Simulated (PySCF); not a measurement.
Species: C3H5BN2.
Atom-mapped SMILES: `[BH3-:1][N+:2]#[C:3][CH2:4][C:5]#[N:6]` (hydrogens: H7, H8, H9 on B1; H10, H11 on C4)

A GFN2-xTB structure was refined with PBE0-D3(BJ)/def2-SVP geometry optimisation, gas phase (PySCF 2.14.0). Its GFN2-xTB values:

```json
{"coordinate": "B1–N2", "GFN2-xTB": "1.455 Å"}
{"coordinate": "B1–H7", "GFN2-xTB": "1.191 Å"}
{"coordinate": "N2≡C3", "GFN2-xTB": "1.151 Å"}
{"coordinate": "C3–C4", "GFN2-xTB": "1.443 Å"}
{"coordinate": "C4–C5", "GFN2-xTB": "1.451 Å"}
{"coordinate": "C4–H10", "GFN2-xTB": "1.097 Å"}
{"coordinate": "C5≡N6", "GFN2-xTB": "1.140 Å"}
{"coordinate": "B1–N2–C3", "GFN2-xTB": "178.8°"}
{"coordinate": "N2–C3–C4", "GFN2-xTB": "178.7°"}
{"coordinate": "C3–C4–C5", "GFN2-xTB": "110.0°"}
{"coordinate": "C4–C5–N6", "GFN2-xTB": "180.0°"}
```

Task: How do these coordinates change at the PBE0-D3(BJ)/def2-SVP level?

Result: 
```
coordinate  PBE0-D3(BJ)/def2-SVP (Å or °)  change
     B1–N2                          1.525  +0.070
     B1–H7                          1.223  +0.032
     C5≡N6                          1.155  +0.015
     C3–C4                          1.457  +0.014
     C4–C5                          1.462  +0.011
    C4–H10                          1.104  +0.007
     N2≡C3                          1.150  -0.001
  C3–C4–C5                          113.1    +3.1
  C4–C5–N6                          179.0    -1.0
  B1–N2–C3                          179.7    +0.9
  N2–C3–C4                          178.4    -0.3
```

The energy falls by 11.9 kJ/mol over 6 energy and gradient evaluations, the largest force component goes from 0.0332 to 2.0e-04 Eh/bohr, and the atoms move by 0.088 Å rms after alignment. The bond that changes most is B1–N2 (ends: four-coordinate boron; nitrogen bonded to B and C), which lengthens by 0.070 Å. Bonds longer at the end by more than 0.005 Å: 9 of 10; shorter: 0. Rotational constants go from 12102, 1646, 1479 to 13076, 1525, 1393 MHz.

The run used 109 basis functions and 41 SCF cycles in all. The run took 16 s of wall time on an x86-64 server with one thread, no GPU (shared host).

Whether it is a minimum is left open (no frequencies).
